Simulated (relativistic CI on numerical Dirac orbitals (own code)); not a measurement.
## Tl²⁰⁺: computed level list

Calculated at this level of theory: Dirac-Coulomb-Breit CI, KLI orbitals optimised for each configuration, model QED, unscaled Slater integrals (own radial code, finite nucleus).

CI space (outside the closed core [Kr]): 4d10 4f13 5s2, 4d10 4f14 5s, 4d10 4f13 5s 5p, 4d10 4f14 5p, 4d10 4f13 5s 5d, 4d10 4f12 5s2 5p, 4d10 4f12 5s 5p2, 4d10 4f14 5d, 4d10 4f13 5s 5f, 4d9 4f14 5s2, 4d10 4f13 5p 5d, 4d10 4f12 5s2 5d, 4d10 4f13 5s 5g, 4d10 4f14 6s, 4d10 4f14 5f, 4d10 4f11 5s2 5p 5d, 4d10 4f13 5p 6s, 4d10 4f13 5s 6s, 4d10 4f12 5s 5d2, 4d10 4f14 5g, 4d10 4f13 5s 6p, 4d10 4f12 5s2 6s, 4d10 4f12 5s2 5f, 4d10 4f11 5s2 5p 6s, 4d10 4f13 5p 5g, 4d10 4f13 5p2, 4d10 4f12 5p3, 4d9 4f14 5p2, 4d10 4f13 5d2, 4d10 4f12 5p 5d2, 4d9 4f14 5d2, 4d10 4f13 5p 5f, 4d10 4f12 5p2 5f, 4d9 4f14 5p 5f. Double excitations out of closed p, d and f shells are left out; levels of such configurations are missing from the list, as are those of other unlisted configurations, and high levels can miss mixing partners. Some configurations lack a partner that the ground configuration has and come out too high, among them 4d10 4f12 5s2 5d, 4d10 4f12 5s2 6s, 4d10 4f12 5s2 5f.

The lowest level is 4d10 4f14 5s 2S_1/2, with 100 % of that term; Hund's rules for 4d10 4f14 5s give 2S with J = 1/2, in agreement.

| No. | Configuration | Term | J | E (eV) | % | Next component (%) | jj configuration (%) |
| --- | --- | --- | --- | --- | --- | --- | --- |
| 1 | 4d10 4f14 5s | 2S | 1/2 | 0.000 | 100 |  | 5s (100) |
| 2 | 4d10 4f13 5s2 | 2F° | 7/2 | 29.484 | 99 | 1 4d10 4f13 5p2 2F° | 4f7/2^7 (99) |
| 3 | 4d10 4f13 5s2 | 2F° | 5/2 | 34.075 | 99 | 1 4d10 4f13 5p2 2F° | 4f5/2^5 4f7/2^8 (99) |
| 4 | 4d10 4f14 5p | 2P° | 1/2 | 46.433 | 100 |  | 5p1/2 (100) |
| 5 | 4d10 4f13 5s 5p | 4D | 7/2 | 69.538 | 40 | 25 4F | 4f7/2^7 5s 5p1/2 (99) |
| 6 | 4d10 4f13 5s 5p | 2G | 7/2 | 72.648 | 34 | 28 4D | 4f7/2^7 5s 5p1/2 (94) |
| 7 | 4d10 4f13 5s 5p | 4G | 9/2 | 73.036 | 40 | 33 2G | 4f7/2^7 5s 5p1/2 (97) |
| 8 | 4d10 4f13 5s 5p | 4F | 5/2 | 73.206 | 30 | 24 4D | 4f7/2^7 5s 5p1/2 (82) |
| 9 | 4d10 4f13 5s 5p | 4G | 5/2 | 74.575 | 51 | 27 2F | 4f5/2^5 4f7/2^8 5s 5p1/2 (85) |
| 10 | 4d10 4f14 5p | 2P° | 3/2 | 75.345 | 100 |  | 5p3/2 (100) |
| 11 | 4d10 4f13 5s 5p | 2D | 5/2 | 77.762 | 38 | 19 4G | 4f5/2^5 4f7/2^8 5s 5p1/2 (94) |
| 12 | 4d10 4f13 5s 5p | 2G | 7/2 | 77.972 | 43 | 30 4G | 4f5/2^5 4f7/2^8 5s 5p1/2 (95) |
| 13 | 4d10 4f13 5s 5p | 4F | 3/2 | 78.344 | 50 | 33 2D | 4f5/2^5 4f7/2^8 5s 5p1/2 (97) |
| 14 | 4d10 4f13 5s 5p | 4G | 11/2 | 98.452 | 100 |  | 4f7/2^7 5s 5p3/2 (100) |
| 15 | 4d10 4f13 5s 5p | 2D | 3/2 | 99.457 | 60 | 39 4D | 4f7/2^7 5s 5p3/2 (92) |
| 16 | 4d10 4f13 5s 5p | 4D | 5/2 | 99.907 | 42 | 27 2F | 4f7/2^7 5s 5p3/2 (94) |
| 17 | 4d10 4f13 5s 5p | 4F | 7/2 | 100.577 | 36 | 31 2F | 4f7/2^7 5s 5p3/2 (98) |
| 18 | 4d10 4f13 5s 5p | 4F | 9/2 | 100.675 | 61 | 21 2G | 4f7/2^7 5s 5p3/2 (99) |
| 19 | 4d10 4f13 5s 5p | 4D | 1/2 | 101.887 | 100 |  | 4f5/2^5 4f7/2^8 5s 5p3/2 (100) |
| 20 | 4d10 4f13 5s 5p | 4D | 3/2 | 103.611 | 41 | 32 4F | 4f5/2^5 4f7/2^8 5s 5p3/2 (91) |
| 21 | 4d10 4f13 5s 5p | 2G | 9/2 | 104.146 | 61 | 37 4G | 4f5/2^5 4f7/2^8 5s 5p3/2 (98) |
| 22 | 4d10 4f13 5s 5p | 4F | 5/2 | 105.040 | 39 | 25 2F | 4f5/2^5 4f7/2^8 5s 5p3/2 (93) |
| 23 | 4f12(3H) 5p | 4G° | 11/2 | 105.168 | 63 | 18 2H° | 4f7/2^6 5p1/2 (94) |
| 24 | 4d10 4f13 5s 5p | 2F | 7/2 | 105.382 | 33 | 30 4F | 4f5/2^5 4f7/2^8 5s 5p3/2 (98) |
| 25 | 4f12(3H) 5p | 2I° | 13/2 | 105.879 | 44 | 29 4I° | 4f7/2^6 5p1/2 (94) |
| 26 | 4f12(1G) 5p | 2F° | 7/2 | 106.713 | 32 | 32 4D° | 4f7/2^6 5p1/2 (99) |
| 27 | 4f12(3F) 5p | 2G° | 9/2 | 107.164 | 34 | 26 2H° | 4f7/2^6 5p1/2 (99) |
| 28 | 4d10 4f13 5s 5p | 2D | 5/2 | 107.823 | 78 | 11 4F | 4f7/2^7 5s 5p3/2 (95) |
| 29 | 4d10 4f13 5s 5p | 2G | 9/2 | 108.229 | 84 | 11 4F | 4f7/2^7 5s 5p3/2 (95) |
| 30 | 4f12(3H) 5p | 4I° | 11/2 | 109.886 | 54 | 20 2I° | 4f5/2^5 4f7/2^7 5p1/2 (99) |
| 31 | 4d10 4f13 5s 5p | 2F | 7/2 | 109.924 | 72 | 20 2G | 4f7/2^7 5s 5p3/2 (93) |
| 32 | 4f12(3H) 5p | 4G° | 9/2 | 110.016 | 35 | 30 4H° | 4f5/2^5 4f7/2^7 5p1/2 (99) |
| 33 | 4f12(1D) 5p | 2D° | 3/2 | 110.482 | 44 | 22 2P° | 4f7/2^6 5p1/2 (81) |
| 34 | 4f12(1D) 5p | 2F° | 5/2 | 110.610 | 40 | 37 4G° | 4f7/2^6 5p1/2 (77) |
| 35 | 4f12(3F) 5p | 4G° | 7/2 | 111.045 | 33 | 24 2G° | 4f5/2^5 4f7/2^7 5p1/2 (98) |
| 36 | 4f12(1G) 5p | 2H° | 9/2 | 111.555 | 29 | 23 4I° | 4f5/2^5 4f7/2^7 5p1/2 (94) |
| 37 | 4f12(3F) 5p | 4F° | 5/2 | 111.763 | 38 | 31 4D° | 4f5/2^5 4f7/2^7 5p1/2 (94) |
| 38 | 4d10 4f13 5s 5p | 2D | 3/2 | 112.007 | 79 | 18 4F | 4f5/2^5 4f7/2^8 5s 5p3/2 (97) |
| 39 | 4f12(3F) 5p | 4G° | 7/2 | 112.373 | 29 | 28 2F° | 4f5/2^5 4f7/2^7 5p1/2 (98) |
| 40 | 4d10 4f13 5s 5p | 2G | 7/2 | 112.985 | 70 | 20 2F | 4f5/2^5 4f7/2^8 5s 5p3/2 (94) |
| 41 | 4d10 4f13 5s 5p | 2F | 5/2 | 114.563 | 81 | 8 2D | 4f5/2^5 4f7/2^8 5s 5p3/2 (95) |
| 42 | 4f12(1G) 5p | 2H° | 9/2 | 115.046 | 40 | 40 4I° | 4f5/2^4 4f7/2^8 5p1/2 (94) |
| 43 | 4f12(3P) 5p | 4P° | 3/2 | 115.307 | 29 | 21 4D° | 4f5/2^5 4f7/2^7 5p1/2 (68) |
| 44 | 4f12(3F) 5p | 4G° | 5/2 | 115.653 | 27 | 26 2D° | 4f5/2^5 4f7/2^7 5p1/2 (60) |
| 45 | 4f12(3H) 5p | 2G° | 7/2 | 116.519 | 38 | 23 4H° | 4f5/2^4 4f7/2^8 5p1/2 (96) |
| 46 | 4f12(3P) 5p | 4D° | 1/2 | 116.664 | 47 | 35 2P° | 4f7/2^6 5p1/2 (80) |
| 47 | 4f12(1I) 5p | 2K° | 13/2 | 116.784 | 76 | 23 2I° | 4f5/2^5 4f7/2^7 5p1/2 (93) |
| 48 | 4f12(1I) 5p | 2H° | 11/2 | 117.237 | 67 | 30 2I° | 4f5/2^5 4f7/2^7 5p1/2 (94) |
| 49 | 4f12(3P) 5p | 4P° | 1/2 | 117.467 | 57 | 27 4D° | 4f5/2^5 4f7/2^7 5p1/2 (98) |
| 50 | 4f12(3P) 5p | 4D° | 3/2 | 118.611 | 50 | 27 2P° | 4f5/2^5 4f7/2^7 5p1/2 (94) |
| 51 | 4f12(1D) 5p | 2F° | 5/2 | 119.897 | 38 | 27 2D° | 4f5/2^4 4f7/2^8 5p1/2 (73) |
| 52 | 4f12(1D) 5p | 2D° | 3/2 | 120.550 | 33 | 29 2P° | 4f5/2^4 4f7/2^8 5p1/2 (79) |
| 53 | 4f13 5p2(1S) | 2F° | 7/2 | 123.131 | 33 | 22 4F° | 4f7/2^7 5p1/2^2 (98) |
| 54 | 4f13 5p2(1S) | 2F° | 5/2 | 128.179 | 36 | 31 4G° | 4f5/2^5 4f7/2^8 5p1/2^2 (98) |
| 55 | 4f12(1S) 5p | 2P° | 1/2 | 129.927 | 85 | 10 4D° | 4f5/2^4 4f7/2^8 5p1/2 (80) |
| 56 | 4f12(3H) 5p | 4I° | 15/2 | 134.698 | 97 | 2 2K° | 4f7/2^6 5p3/2 (94) |
| 57 | 4f12(3F) 5p | 4G° | 11/2 | 135.888 | 46 | 42 2H° | 4f7/2^6 5p3/2 (94) |
| 58 | 4f12(3H) 5p | 2G° | 9/2 | 135.908 | 58 | 31 4G° | 4f7/2^6 5p3/2 (88) |
| 59 | 4f12(3H) 5p | 4H° | 13/2 | 136.990 | 69 | 28 2I° | 4f7/2^6 5p3/2 (93) |
| 60 | 4f12(1G) 5p | 2G° | 9/2 | 137.133 | 44 | 41 4F° | 4f7/2^6 5p3/2 (98) |
| 61 | 4f12(3F) 5p | 2F° | 7/2 | 137.393 | 44 | 21 4D° | 4f7/2^6 5p3/2 (90) |
| 62 | 4f12(1G) 5p | 2F° | 5/2 | 137.833 | 44 | 30 2D° | 4f7/2^6 5p3/2 (90) |
| 63 | 4f12(1G) 5p | 2H° | 11/2 | 138.083 | 45 | 41 4G° | 4f7/2^6 5p3/2 (93) |
| 64 | 4f12(3H) 5p | 4G° | 7/2 | 139.289 | 48 | 20 2G° | 4f5/2^5 4f7/2^7 5p3/2 (91) |
| 65 | 4f12(3H) 5p | 4I° | 13/2 | 139.474 | 67 | 28 2I° | 4f5/2^5 4f7/2^7 5p3/2 (99) |
| 66 | 4f12(1D) 5p | 2D° | 5/2 | 140.168 | 35 | 20 4D° | 4f7/2^6 5p3/2 (68) |
| 67 | 4f12(3F) 5p | 4G° | 9/2 | 140.307 | 31 | 29 4H° | 4f5/2^5 4f7/2^7 5p3/2 (93) |
| 68 | 4f12(3F) 5p | 4D° | 3/2 | 140.819 | 38 | 28 2P° | 4f7/2^6 5p3/2 (72) |
| 69 | 4f12(3H) 5p | 4H° | 11/2 | 141.185 | 34 | 29 2H° | 4f5/2^5 4f7/2^7 5p3/2 (95) |
| 70 | 4f12(3F) 5p | 2G° | 7/2 | 141.288 | 33 | 27 2F° | 4f5/2^5 4f7/2^7 5p3/2 (66) |

Energies count from the lowest computed level; ° marks odd parity. Percentages are summed over parent terms; the parents shown are those of the largest component, closed shells are left out there. Filled j subshells are mostly left out of the jj labels.

The mean weight of the leading LS term, summed over parents, in these 70 levels is 53 %, and that of the leading jj configuration (from the same eigenvectors) 92 %, so jj coupling describes them better and the LS labels are nominal.

At this charge transitions that keep the count of f electrons are usually good to a few per cent. Levels that differ in their count of f electrons can be misplaced by several ten thousand cm⁻¹, since the correlation energy of f electrons is missing or only estimated; rates across such gaps can be off by orders of magnitude. The computed lowest level isn't the tabulated ground level, which NIST ASD gives as 4f13 5s2 2F°7/2; for such ions that label comes from theory and may be the wrong one.

LS names give the leading component of a level, which can be under half, so a name can repeat, a term be missing and a line seem to break the LS rules.

The calculation behind this took 20 s on one thread of Arm Neoverse V2. The host was shared with other jobs.
